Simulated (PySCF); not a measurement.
The PySCF input:
```python
from pyscf import gto, scf, mp

mol = gto.Mole()
mol.atom = '''
    N     0.001546    0.029851    0.378522
    C    -0.002249    1.469584   -0.201896
    C     1.174442   -0.652834   -0.084420
    C    -1.173850   -0.655085   -0.074649
    H     0.883755    1.937223    0.347793
    H    -0.884542    1.935528    0.355151
    H     1.246424   -0.719139   -1.194192
    H     1.205142   -1.682705    0.312765
    H     2.059148   -0.119681    0.269251
    H    -1.254938   -0.721537   -1.183784
    H    -2.056603   -0.123626    0.286377
    H    -1.199269   -1.685009    0.322770
'''
mol.basis = 'def2-svpd'
mol.charge = -1
mol.spin = 0
mol.verbose = 4
mol.build()

mf = scf.RHF(mol)
mf.kernel()

pt = mp.MP2(mf, frozen=4)
pt.kernel()
print('E(MP2) = %.10f' % pt.e_tot)
mf.analyze()
```

Q: Estimate the number of basis functions that PySCF with MP2/def2-SVPD returns for this input.

A: 144

Q: What is the computed SCF-reference HOMO-LUMO gap (MP2/def2-SVPD)?

A: 7.60 eV

Q: What SCF-reference HOMO energy does MP2/def2-SVPD give?

A: -0.99 eV

Q: Predict the nuclear repulsion energy from MP2/def2-SVPD.

A: 129.1683 Eh

Q: What MP2 correlation energy does MP2/def2-SVPD give?

A: -0.6606 Eh

Q: What total energy does MP2/def2-SVPD give?

A: -4710.7794 eV
